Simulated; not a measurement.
`[CH3][Y]([F])[Cl]` + NH₃ → `[CH3][Y]([NH2])[F]` + HCl  (ligand exchange at a Y–Cl bond)

Program: an electronic-structure code. Geometries: PBE0-D4/def2-TZVP. ΔE: electronic, gas phase. CCSD(T)/CBS is the MP2 limit (def2-TZVPP, def2-QZVPP) plus CCSD(T) − MP2 in def2-TZVPP, frozen cores. This one scheme is used for every species. Functionals use def2-TZVPP. B3LYP here is the variant with VWN-RPA as its local correlation; programs differ in this. HSE06 is defined as in plane-wave codes. def2 core potentials past Kr. For Y outer-core shells are correlated without core-valence functions, which leaves a few kJ/mol of doubt a bond. One conformer a species, not always the lowest.

`[CH3][Y]([F])[Cl]`:

Z-matrix (Å, degrees):
```
C
Y 1 2.331
H 1 1.099 2 110.7
H 1 1.097 2 114.3 3 120.0
H 1 1.099 2 112.6 3 -117.7
F 2 1.982 1 114.3 3 -97.7
Cl 2 2.469 1 116.1 3 57.4
```

NH₃:

```xyz
4

N     0.249    0.039   -0.126
H    -0.473   -0.209   -0.791
H     0.286   -0.704    0.562
H    -0.063    0.874    0.355
```

`[CH3][Y]([NH2])[F]`:

Cartesian coordinates in Å:
```
C -0.443 -1.626 -0.536
Y 0.145 0.200 0.855
N 0.483 2.089 -0.081
F 0.311 -0.033 2.840
H 0.246 -2.478 -0.441
H -1.438 -2.033 -0.307
H -0.459 -1.363 -1.603
H 0.738 2.970 0.351
H 0.415 2.273 -1.077
```

HCl:

Cartesian coordinates in Å:
```
Cl -0.383 0.344 0.379
H 0.383 -0.344 -0.379
```

Task: Is it downhill or uphill in electronic energy at CCSD(T)/CBS, and by how much? (Best estimate.)

Result: the program gave: Uphill: ΔE = +32.3 kcal/mol.

Task: What do these levels give: PBE-D4, B3LYP-D4, HSE06-D4, CAM-B3LYP-D4, PBE-QIDH, PBE, r2SCANh, r2SCAN0, LC-ωPBE, MP2/def2-TZVPP, MP2/def2-QZVPP, CCSD/CBS(def2)? (An estimate is asked.)

Result: Computed: PBE-D4 30.7, B3LYP-D4 31.8, HSE06-D4 32.5, CAM-B3LYP-D4 31.8, PBE-QIDH 33.0, PBE 30.8, r2SCANh 33.3, r2SCAN0 33.8, LC-ωPBE 32.3, MP2/def2-TZVPP 31.3, MP2/def2-QZVPP 32.1, CCSD/CBS(def2) 32.7 kcal/mol.

Largest T1 diagnostic among the species: 0.013.

In def2-TZVPP, CCSD(T) changes the Hartree–Fock value by −5.6 kcal/mol (the triples alone add −0.4 kcal/mol) and MP2 changes it by −5.2 kcal/mol. From r2SCAN to r2SCAN0 (25 % exact exchange), in def2-TZVPP and without D4, ΔE moves by +0.9 kcal/mol.

Wall-clock times of runs on species here (2 to 9 atoms): PBE0-D4/def2-TZVPP single point (4 runs), 0.2 to 5.5 s each on 2 to 4 threads; B3LYP-D4/def2-TZVPP single point (4 runs), 0.25 to 8 s each on 2 to 4 threads; CCSD(T)/def2-QZVPP single point (2 runs), 0.95 to 10 s each on 2 threads; PBE0-D4/def2-TZVP vibrational analysis (4 runs), 1.5 to 95 s each on 2 to 4 threads. They ran on AMD EPYC 7R13 or Arm Neoverse V1 (where recorded). Some hosts were shared, so the times are rough. The program was a development build.
